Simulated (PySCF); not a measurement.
HfO$_{2}$, charge +2, triplet (typed; the unrestricted solution is spin-contaminated), geometry from GFN2-xTB of the parent state (such geometries of metal compounds can be far from the true shape) (the multiplicity is a formal guess) (core potentials on Hf); CAMB3LYP/def2-SV(P) run with PySCF.

Input for PySCF:
```python
from pyscf import gto, scf, dft

mol = gto.M(
    atom='''
Hf    0.047224   -0.000550    0.055786
O     1.101216    0.298600   -1.360218
O    -1.526232   -0.293651    0.858147
''',
    basis='def2-sv(p)',
    ecp={'Hf': 'def2-sv(p)'},
    charge=2,
    spin=2,
    verbose=4,
)

mf = dft.UKS(mol)
mf.xc = 'camb3lyp'
mf.kernel()
mf.analyze()
```

Output, abridged:

```
PySCF version 2.14.0

[INPUT] verbose = 4
[INPUT] num. atoms = 3
[INPUT] num. electrons = 26
[INPUT] charge = 2
[INPUT] spin (= nelec alpha-beta = 2S) = 2
[INPUT] symmetry False subgroup None
[INPUT] Mole.unit = angstrom
[INPUT] Symbol           X                Y                Z      unit          X                Y                Z       unit  Magmom
[INPUT]  1 Hf     0.047224000000  -0.000550000000   0.055786000000 AA    0.089240426506  -0.001039349369   0.105420261585 Bohr   0.0
[INPUT]  2 O      1.101216000000   0.298600000000  -1.360218000000 AA    2.080996643989   0.564272220795  -2.570439489704 Bohr   0.0
[INPUT]  3 O     -1.526232000000  -0.293651000000   0.858147000000 AA   -2.884160482547  -0.554919966205   1.621662804617 Bohr   0.0

nuclear repulsion = 66.4548861325542
number of shells = 23
number of NR pGTOs = 98
number of NR cGTOs = 53
basis = def2-sv(p)
ecp = {'Hf': 'def2-sv(p)'}

******** <class 'pyscf.dft.uks.UKS'> ********
method = UKS
initial guess = minao
damping factor = 0
level_shift factor = 0
DIIS = <class 'pyscf.scf.diis.CDIIS'>
diis_start_cycle = 1
diis_space = 8
diis_damp = 0
SCF conv_tol = 1e-09
SCF conv_tol_grad = None
SCF max_cycles = 50
direct_scf = True
direct_scf_tol = 1e-13
number electrons alpha = 14  beta = 12
XC library pyscf.dft.libxc version 7.1.2
    S. Lehtola, C. Steigemann, M. J. T. Oliveira, and M. A. L. Marques,  SoftwareX 7, 1–5 (2018)
XC functionals = camb3lyp
    T. Yanai, D. P. Tew, and N. C. Handy,  Chem. Phys. Lett. 393, 51 (2004)
radial grids:
    Treutler-Ahlrichs [JCP 102, 346 (1995); DOI:10.1063/1.469408] (M4) radial grids

becke partition: Becke, JCP 88, 2547 (1988); DOI:10.1063/1.454033
pruning grids: <function nwchem_prune>
grids dens level: 3
symmetrized grids: False
atomic radii adjust function: <function treutler_atomic_radii_adjust>
small_rho_cutoff = 0
Set gradient conv threshold to 3.16228e-05
tot grids = 51960
init E= -185.349787954999

cycle= 1 E= -197.125959618648  delta_E= -11.8  |g|= 0.363  |ddm|= 5.39
cycle= 2 E= -197.044948882726  delta_E= 0.081  |g|= 0.628  |ddm|= 0.818
cycle= 3 E= -197.212711519429  delta_E= -0.168  |g|= 0.0361  |ddm|= 0.472
cycle= 4 E= -197.215431098776  delta_E= -0.00272  |g|= 0.0171  |ddm|= 0.0888
cycle= 5 E= -197.216154097913  delta_E= -0.000723  |g|= 0.00563  |ddm|= 0.0571
cycle= 6 E= -197.216201464084  delta_E= -4.74e-05  |g|= 0.00889  |ddm|= 0.0187
cycle= 7 E= -197.216238025129  delta_E= -3.66e-05  |g|= 0.00284  |ddm|= 0.00758
cycle= 8 E= -197.216249881131  delta_E= -1.19e-05  |g|= 0.000673  |ddm|= 0.00659
cycle= 9 E= -197.216252422886  delta_E= -2.54e-06  |g|= 0.000273  |ddm|= 0.00363
cycle= 10 E= -197.216252914833  delta_E= -4.92e-07  |g|= 7.29e-05  |ddm|= 0.00197
cycle= 11 E= -197.216252938934  delta_E= -2.41e-08  |g|= 2.72e-05  |ddm|= 0.000406
cycle= 12 E= -197.21625294025  delta_E= -1.32e-09  |g|= 2.17e-05  |ddm|= 8.37e-05
cycle= 13 E= -197.2162529409  delta_E= -6.51e-10  |g|= 7.75e-06  |ddm|= 4.53e-05
Extra cycle  E= -197.216252941268  delta_E= -3.68e-10  |g|= 8.29e-06  |ddm|= 3.01e-05
converged SCF energy = -197.216252941268  <S^2> = 2.1235686  2S+1 = 3.0812781
**** SCF Summaries ****
Total Energy =                        -197.216252941267982
Nuclear Repulsion Energy =              66.454886132554208
One-electron Energy =                 -403.158752069825482
Two-electron Energy =                  139.487612996003293
Two-electron Coulomb Energy =          161.843509469260482
DFT Exchange-Correlation Energy =      -22.355896473257200
**** MO energy ****
                             alpha | beta                alpha | beta
MO #1   energy= -19.8077255147528  | -19.7746646338774  occ= 1 | 1
MO #2   energy= -19.8076303569432  | -19.7745738979231  occ= 1 | 1
MO #3   energy= -3.16594008914854  | -3.17080863432287  occ= 1 | 1
MO #4   energy= -2.03386814535662  | -2.03780619676187  occ= 1 | 1
MO #5   energy= -1.99825067816581  | -2.00449559932981  occ= 1 | 1
MO #6   energy= -1.99493241684406  | -2.00300654710556  occ= 1 | 1
MO #7   energy= -1.58527328409797  | -1.49725768832111  occ= 1 | 1
MO #8   energy= -1.50130929772416  | -1.41041101755591  occ= 1 | 1
MO #9   energy= -1.04656881718612  | -0.957973847509674 occ= 1 | 1
MO #10  energy= -1.02443255078688  | -0.905211965665508 occ= 1 | 1
MO #11  energy= -0.987714988005591 | -0.89237753597738  occ= 1 | 1
MO #12  energy= -0.982530665616435 | -0.892285881671781 occ= 1 | 1
MO #13  energy= -0.939200927734642 | -0.691530956799706 occ= 1 | 0
MO #14  energy= -0.936908666780337 | -0.651552045860829 occ= 1 | 0
MO #15  energy= -0.580201413157787 | -0.580328963528319 occ= 0 | 0
MO #16  energy= -0.561216999744569 | -0.56150556559601  occ= 0 | 0
MO #17  energy= -0.558319547411662 | -0.561450631439979 occ= 0 | 0
MO #18  energy= -0.473867092072027 | -0.440555494603587 occ= 0 | 0
MO #19  energy= -0.446372866315539 | -0.438234467677676 occ= 0 | 0
MO #20  energy= -0.327950108836424 | -0.319764174062369 occ= 0 | 0
MO #21  energy= -0.32464112128353  | -0.318045008510645 occ= 0 | 0
MO #22  energy= -0.265382373696276 | -0.260590344669158 occ= 0 | 0

spin_pop of  0 Hf 5s       -0.00019
spin_pop of  0 Hf 6s       -0.01229
spin_pop of  0 Hf 7s       -0.00059
spin_pop of  0 Hf 8s       -0.00078
spin_pop of  0 Hf 9s       -0.00006
spin_pop of  0 Hf 10s        0.00016
spin_pop of  0 Hf 5px       0.02624
spin_pop of  0 Hf 5py       0.01987
spin_pop of  0 Hf 5pz       0.01770
spin_pop of  0 Hf 6px       0.01682
spin_pop of  0 Hf 6py       0.01322
spin_pop of  0 Hf 6pz       0.01114
spin_pop of  0 Hf 7px       0.01852
spin_pop of  0 Hf 7py       0.00274
spin_pop of  0 Hf 7pz       0.01330
spin_pop of  0 Hf 5dxy     -0.02218
spin_pop of  0 Hf 5dyz     -0.10530
spin_pop of  0 Hf 5dz^2    -0.04178
spin_pop of  0 Hf 5dxz     -0.10542
spin_pop of  0 Hf 5dx2-y2   -0.07227
spin_pop of  0 Hf 6dxy     -0.00388
spin_pop of  0 Hf 6dyz     -0.00607
spin_pop of  0 Hf 6dz^2    -0.00348
spin_pop of  0 Hf 6dxz     -0.01761
spin_pop of  0 Hf 6dx2-y2   -0.01224
spin_pop of  1 O 1s        0.00002
spin_pop of  1 O 2s        0.01133
spin_pop of  1 O 3s       -0.00072
spin_pop of  1 O 2px       0.05324
spin_pop of  1 O 2py       0.58871
spin_pop of  1 O 2pz       0.48207
spin_pop of  1 O 3px      -0.00142
spin_pop of  1 O 3py      -0.00225
spin_pop of  1 O 3pz       0.00102
spin_pop of  1 O 3dxy      0.00013
spin_pop of  1 O 3dyz      0.00007
spin_pop of  1 O 3dz^2    -0.00003
spin_pop of  1 O 3dxz      0.00002
spin_pop of  1 O 3dx2-y2    0.00004
spin_pop of  2 O 1s        0.00002
spin_pop of  2 O 2s        0.01134
spin_pop of  2 O 3s       -0.00072
spin_pop of  2 O 2px       0.49912
spin_pop of  2 O 2py       0.58746
spin_pop of  2 O 2pz       0.03743
spin_pop of  2 O 3px       0.00144
spin_pop of  2 O 3py      -0.00225
spin_pop of  2 O 3pz      -0.00185
spin_pop of  2 O 3dxy      0.00011
spin_pop of  2 O 3dyz      0.00009
spin_pop of  2 O 3dz^2     0.00005
spin_pop of  2 O 3dxz     -0.00003
spin_pop of  2 O 3dx2-y2    0.00001
In total            14.00000 | 12.00000

WARN: System has nonzero charge 2; the dipole moment is origin-dependent.
Location of origin: [0. 0. 0.]

Dipole moment(X, Y, Z, Debye):  0.95035, -0.01093,  1.12266
```
